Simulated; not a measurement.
Reactions of AlH$_{9}$OSi$_{3}$ (`[AlH2][SiH]([SiH3])O[SiH3]`).

Isolated molecules relaxed with PBE0-D4/def2-TZVP; ΔE leaves out vibrations. CCSD(T)/CBS adds triple-zeta CCSD(T) − MP2 to the extrapolated MP2 energy (def2 sets, frozen cores). This one scheme is used for every species. DFT in def2-TZVPP. B3LYP here is the variant with VWN-RPA as its local correlation; programs differ in this. One conformer a species, not always the lowest. Close contacts that the SMILES don't draw, and that count in the energies: Cl···B 2.18 Å in `[AlH2][BH]CCl`.

| reaction | B3LYP-D4 (kcal/mol) | B2PLYP (kcal/mol) | CCSD(T)/CBS(def2) (kcal/mol) |
| --- | --- | --- | --- |
| `[AlH2][SiH]([SiH3])O[SiH3]` + `CC(C)=N` → `CC(C)=N[SiH3]` + `[AlH2][SiH2]O[SiH3]` | -5.8 | -6.8 | -5.5 |
| `[AlH2][SiH]([SiH3])O[SiH3]` + H₂ → `[SiH3]O[SiH2][SiH3]` + `[AlH3]` | -4.2 | -6.0 | -4.1 |
| `[AlH2][SiH]([SiH3])O[SiH3]` + `BO` → `BO[SiH3]` + `[AlH2][SiH2]O[SiH3]` | -17.8 | -20.1 | -18.4 |
| `[AlH2][SiH]([SiH3])O[SiH3]` + `CCl` → `[AlH2][CH2]Cl` + `[SiH3]O[SiH2][SiH3]` | 2.5 | 1.5 | 1.9 |
| `[AlH2][SiH]([SiH3])O[SiH3]` + SiH₄ → `[AlH2][SiH]([SiH3])[SiH3]` + `O[SiH3]` | 17.4 | 17.2 | 15.5 |
| `[AlH2][SiH]([SiH3])O[SiH3]` + NH₃ → `N[SiH]([SiH3])O[SiH3]` + `[AlH3]` | -15.3 | -16.2 | -15.0 |
| `[AlH2][SiH]([SiH3])O[SiH3]` + `BCCl` → `[AlH2][BH]CCl` + `[SiH3]O[SiH2][SiH3]` | 6.4 | 5.5 | 4.8 |
| `[AlH2][SiH]([SiH3])O[SiH3]` + CH₄ → `C[SiH]([AlH2])O[SiH3]` + SiH₄ | 2.6 | 1.1 | 1.7 |
| `[AlH2][SiH]([SiH3])O[SiH3]` → `[AlH2][SiH2]O[SiH3]` + `[SiH2]` | 56.9 | 55.2 | 57.2 |
| `[AlH2][SiH]([SiH3])O[SiH3]` + `C[SiH](O)F` → `C[SiH](F)[O][AlH2]` + `[SiH3]O[SiH2][SiH3]` | -40.5 | -42.0 | -40.4 |

Largest T1 diagnostic: 0.014, for `[SiH2]`.

Wall-clock times of runs on species here (2 to 14 atoms): PBE0-D4/def2-TZVPP single point (23 runs), 0.05 to 7 s each on 2 to 4 threads, plus one NVIDIA H100 GPU for one of the runs; PBE0-D4/def2-TZVP vibrational analysis (17 runs), 0.15 s to 4.8 min each on 2 to 4 threads. They ran on various AMD EPYC, Arm Neoverse and Intel Xeon processors (where recorded). Some hosts and some GPUs were shared, and the program was a development build.
